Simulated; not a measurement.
Species: NV- centre in C33NH36, charge -1, gas phase. Level: PBE-D3(BJ)/def2-SVP.  1 Ha = 627.51 kcal/mol.

```csv
state,geometry,total energy (Ha),<S²>
restricted singlet,restricted singlet,-1331.37657,0.00
broken-symmetry singlet,restricted singlet,-1331.38404,0.80
triplet,triplet,-1331.39506,2.01
```

### Question
How much does spin polarisation lower the singlet? Give singlet minus triplet from the broken-symmetry energy, then after Yamaguchi's approximate spin projection, and say which state lies lower.

### Answer
Restricted minus broken-symmetry singlet: 4.7 kcal/mol. Broken-symmetry singlet minus triplet: 6.92 kcal/mol. The projection scales this by <S²>T / (<S²>T − <S²>BS) = 2.01 / 1.21 = 1.66, which gives 11.5 kcal/mol, so the triplet lies lower at this level. The projection assumes that the triplet alone contaminates the singlet and that both energies are taken at one geometry. Here the geometries differ, so the triplet's relaxation energy is scaled too, which inflates the projected gap; 11.5 kcal/mol is only a rough estimate. The broken-symmetry state wasn't relaxed either, which also puts the singlet too high.
